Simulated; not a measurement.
Computed with an electronic-structure code on PBE0-D4/def2-TZVP structures; ΔE is electronic, products minus reactants. CBS: MP2 limit from def2 TZ/QZ plus the TZ coupled-cluster correction, frozen cores. DFT in def2-TZVPP. B3LYP here is the variant with VWN-RPA as its local correlation; programs differ in this. One conformer a species, not always the lowest.

`FCCC[SiH3]` + `O[SiH2]S` → `O[SiH2]S[SiH3]` + `CCCF`  (ligand exchange at the Si–C bond)

`FCCC[SiH3]`:

Cartesian coordinates in Å:
```
F 2.551 -0.136 -0.738
C 1.496 0.567 -1.298
C 0.181 0.014 -0.811
C -0.001 0.135 0.699
Si -1.610 -0.601 1.323
H 1.586 0.481 -2.385
H 1.616 1.618 -1.012
H 0.109 -1.034 -1.121
H -0.618 0.549 -1.338
H 0.829 -0.362 1.211
H 0.038 1.188 1.001
H -1.682 -2.049 0.984
H -2.771 0.081 0.686
H -1.723 -0.450 2.799
```

`O[SiH2]S`:

Z-matrix (Å, degrees):
```
Si
S 1 2.133
O 1 1.642 2 113.5
H 1 1.478 2 111.7 3 117.8
H 1 1.484 2 102.9 3 -122.0
H 2 1.344 1 94.6 3 -65.2
H 3 0.959 1 117.2 2 -51.2
```

`O[SiH2]S[SiH3]`:

```xyz
10

O    -1.444    0.710    1.131
Si   -1.049    0.957   -0.444
S     1.050    0.820   -0.797
Si    1.349   -1.153   -0.019
H    -1.013    1.263    1.786
H    -1.784   -0.093   -1.181
H    -1.408    2.317   -0.916
H     2.594   -1.670   -0.639
H     1.508   -1.131    1.456
H     0.197   -2.019   -0.376
```

`CCCF`:

```xyz
11

C    -0.110   -0.327   -1.241
C     0.272    0.556   -0.065
C    -0.130   -0.024    1.266
F     0.525   -1.227    1.487
H     0.358   -1.309   -1.157
H     0.206    0.117   -2.187
H    -1.193   -0.476   -1.286
H     1.352    0.734   -0.057
H    -0.206    1.538   -0.154
H    -1.206   -0.228    1.303
H     0.132    0.646    2.090
```

```csv
level,ΔE (kJ/mol),difference from CCSD(T)/CBS
PBE-D4,-71.4,-0.4
PBE0-D4,-72.8,-1.8
ωB97X-V,-69.5,1.5
ωB97M-V,-69.4,1.6
B2PLYP,-69.8,1.2
PBE,-69.4,1.6
PBE0,-71.1,-0.1
B3LYP,-67.9,3.1
HF/def2-TZVPP,-71.7,-0.7
SCS-MP2/def2-TZVPP,-70.8,0.2
CCSD/def2-TZVPP,-67.3,3.7
CCSD(T)/def2-TZVPP,-67.9,3.1
HF/def2-QZVPP,-71.4,-0.4
SCS-MP2/def2-QZVPP,-72.4,-1.4
HF/CBS(def2),-71.3,-0.3
MP2/CBS(def2),-75.7,-4.7
CCSD(T)/CBS,-71.0,0
```

Largest T1 diagnostic among the species: 0.012.

The D4 term adds −3.4 kJ/mol with B3LYP and −1.7 kJ/mol with PBE0; it sums over pairs of atoms, weighted by their polarisabilities, and B3LYP, whose exchange is more repulsive, gets the larger term.

CCSD(T)/CBS has its own doubt, a few kJ/mol and more with outer-core shells, so smaller differences from it don't rank the levels.

Wall times of runs on species here (7 to 14 atoms): PBE-D4/def2-TZVPP single point (4 runs), 1.7 to 4.4 s each; B97M-V/def2-TZVPP single point (2 runs), 4 to 12 s each; wB97X-V/def2-TZVPP single point (4 runs), 3.9 to 15 s each; MP2/def2-QZVPP single point (4 runs), 13 to 39 s each; PBE0-D4/def2-TZVP relaxation (4 runs), 10 s to 2.4 min each; CCSD(T)/def2-TZVPP single point (4 runs), 36 s to 5 min each. They ran on 2 to 4 threads of various AMD EPYC, Arm Neoverse and Intel Xeon processors (where recorded). Some hosts were shared with other jobs. The program was a development build.
